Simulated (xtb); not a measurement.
C$_{6}$H$_{11}$N$_{2}$ (SMILES CC(C)(C)N=CC=[N]), doublet, geometry from GFN2-xTB; GFN1-xTB run with xtb 6.7.1.

Here is a job for xtb.
```
$ xtb mol.xyz --gfn 1 --uhf 1 --hess --json

# file mol.xyz
19

C     -1.31430281    -0.06323542     1.55959429
C     -1.17513935     0.00096504     0.03540851
C     -1.83570645    -1.22540431    -0.60820855
C     -1.83045461     1.28007311    -0.50219545
N      0.17609905     0.01887697    -0.45485573
C      1.22132934    -0.01216121     0.22690987
C      2.53702101     0.01470400    -0.47319221
N      3.63796437    -0.01000145     0.05614783
H     -2.36768652    -0.07231899     1.82645641
H     -0.85332372    -0.96762980     1.95214062
H     -0.84961258     0.80282962     2.02705324
H     -2.89665856    -1.24237407    -0.37424670
H     -1.37849962    -2.13918844    -0.23530089
H     -1.70985762    -1.19081808    -1.68676906
H     -1.36949384     2.15716899    -0.05351112
H     -2.89136783     1.28165835    -0.26744849
H     -1.70456064     1.33619390    -1.57984478
H      1.30104717    -0.05834211     1.31438432
H      2.40508705     0.06104472    -1.56185701
```

Q: Write the output that xtb gives for this input, abridged.

A: 
```
   ID    Z sym.   atoms
    1    6 C      1-4, 6, 7
    2    7 N      5, 8
    3    1 H      9-19

           -------------------------------------------------
          |                Calculation Setup                |
           -------------------------------------------------

           -------------------------------------------------
          |                 G F N 1 - x T B                 |
           -------------------------------------------------

          ...................................................
          :                      SETUP                      :
          :.................................................:
          :  # basis functions                  54          :
          :  # atomic orbitals                  54          :
          :  # shells                           38          :
          :  # electrons                        45          :
          :  # halogen bonds                     0          :
          :  max. iterations                   250          :
          :  Hamiltonian                  GFN1-xTB          :
          :  restarted?                      false          :
          :  GBSA solvation                  false          :
          :  PC potential                    false          :
          :  electronic temp.          300.0000000     K    :
          :  accuracy                    1.0000000          :
          :  -> integral cutoff          0.2500000E+02      :
          :  -> integral neglect         0.1000000E-07      :
          :  -> SCF convergence          0.1000000E-05 Eh   :
          :  -> wf. convergence          0.2000000E-04 e    :
          :  Broyden damping             0.4000000          :
          :  net charge                          0          :
          :  unpaired electrons                  1          :
          ...................................................

 iter      E             dE          RMSdq      gap      omega  full diag
   1    -25.2006445 -0.252006E+02  0.796E+00    1.83       0.0  T
   2    -25.2288574 -0.282129E-01  0.481E+00    1.81       1.0  T
   3    -25.2300219 -0.116452E-02  0.449E-01    1.88       1.0  T
   4    -25.2308909 -0.868971E-03  0.131E-01    1.82       1.0  T
   5    -25.2309858 -0.949118E-04  0.523E-02    1.87       1.0  T
   6    -25.2310327 -0.468765E-04  0.688E-03    1.85       3.3  T
   7    -25.2310329 -0.208731E-06  0.217E-03    1.84      10.6  T
   8    -25.2310330 -0.606127E-07  0.474E-04    1.84      48.4  T
   9    -25.2310330 -0.241541E-08  0.109E-04    1.84     210.9  T
  10    -25.2310330 -0.132356E-09  0.222E-05    1.84    1032.6  T

   *** convergence criteria satisfied after 10 iterations ***

         :::::::::::::::::::::::::::::::::::::::::::::::::::::
         ::                     SUMMARY                     ::
         :::::::::::::::::::::::::::::::::::::::::::::::::::::
         :: total energy             -24.886615290414 Eh    ::
         :: gradient norm              0.036158311487 Eh/a0 ::
         :: HOMO-LUMO gap              1.844317953462 eV    ::
         ::.................................................::
         :: SCC energy               -25.231032976428 Eh    ::
         :: -> electrostatic           0.029677657054 Eh    ::
         :: repulsion energy           0.352514009378 Eh    ::
         :: dispersion energy         -0.008096323364 Eh    ::
         :: halogen bond corr.         0.000000000000 Eh    ::
         :: add. restraining           0.000000000000 Eh    ::
         :: total charge              -0.000000000000 e     ::
         :::::::::::::::::::::::::::::::::::::::::::::::::::::

           -------------------------------------------------
          |                Numerical Hessian                |
           -------------------------------------------------
step length          :   0.00500
SCC accuracy         :   0.30000
Hessian scale factor :   1.00000
frozen atoms in %    :   0.00000    0
[...]
          |             Thermodynamic Functions             |
           -------------------------------------------------

cs  symmetry found (for desy threshold:  0.10E+00) used in thermo

          ...................................................
          :                      SETUP                      :
          :.................................................:
          :  # frequencies                          49      :
          :  # imaginary freq.                       2      :
          :  linear?                             false      :
          :  only rotor calc.                    false      :
          :  symmetry                               cs      :
          :  rotational number                       1      :
          :  scaling factor                  1.0000000      :
          :  rotor cutoff                   50.0000000 cm⁻¹ :
          :  imag. cutoff                  -20.0000000 cm⁻¹ :
          :.................................................:

    mode    ω/cm⁻¹     T·S(HO)/kcal·mol⁻¹    T·S(FR)/kcal·mol⁻¹   T·S(vib)
   ------------------------------------------------------------------------
       1     86.56    -1.11396 ( 89.98%)    -0.89380 ( 10.02%)    -1.09191
       2    101.71    -1.02004 ( 94.48%)    -0.84605 (  5.52%)    -1.01044
       3    131.59    -0.87140 ( 97.96%)    -0.76979 (  2.04%)    -0.86932
       4    158.29    -0.76629 ( 99.01%)    -0.71508 (  0.99%)    -0.76579
       5    208.32    -0.61369 ( 99.67%)    -0.63373 (  0.33%)    -0.61375
       6    289.94    -0.43956 ( 99.91%)    -0.53581 (  0.09%)    -0.43964
   ------------------------------------------------------------------------

   temp. (K)  partition function   enthalpy   heat capacity  entropy
                                   cal/mol     cal/K/mol   cal/K/mol   J/K/mol
 298.15  VIB   201.                 3974.077     26.564     23.754
         ROT  0.415E+06              888.752      2.981     28.690
         INT  0.835E+08             4862.830     29.545     52.445
         TR   0.113E+28             1481.254      4.968     40.015
         TOT                        6344.0835    34.5127    92.4599   386.8522

       T/K    H(0)-H(T)+PV         H(T)/Eh          T*S/Eh         G(T)/Eh
   ------------------------------------------------------------------------
    298.15    0.101099E-01    0.167041E+00    0.439307E-01    0.123110E+00
   ------------------------------------------------------------------------

         :::::::::::::::::::::::::::::::::::::::::::::::::::::
         ::                  THERMODYNAMIC                  ::
         :::::::::::::::::::::::::::::::::::::::::::::::::::::
         :: total free energy         -24.763505419683 Eh   ::
         ::.................................................::
         :: total energy              -24.886615290416 Eh   ::
         :: zero point energy           0.156930604050 Eh   ::
         :: G(RRHO) w/o ZPVE           -0.033820733317 Eh   ::
         :: G(RRHO) contrib.            0.123109870733 Eh   ::
         :::::::::::::::::::::::::::::::::::::::::::::::::::::
imag cut-off (cm-1) :    5.00
 found            2  significant imaginary frequencies
 writing imag mode distorted coords to xtbhess.xyz
 for further optimization.

           -------------------------------------------------
          | TOTAL ENERGY              -24.886615290416 Eh   |
          | TOTAL ENTHALPY            -24.719574745735 Eh   |
          | TOTAL FREE ENERGY         -24.763505419683 Eh   |
          | GRADIENT NORM               0.036158341765 Eh/α |
          | HOMO-LUMO GAP               1.844319376595 eV   |
           -------------------------------------------------
########################################################################
[WARNING] Runtime exception occurred
-1- hessian_numhess: Hessian on incompletely optimized geometry!
########################################################################

normal termination of xtb
```
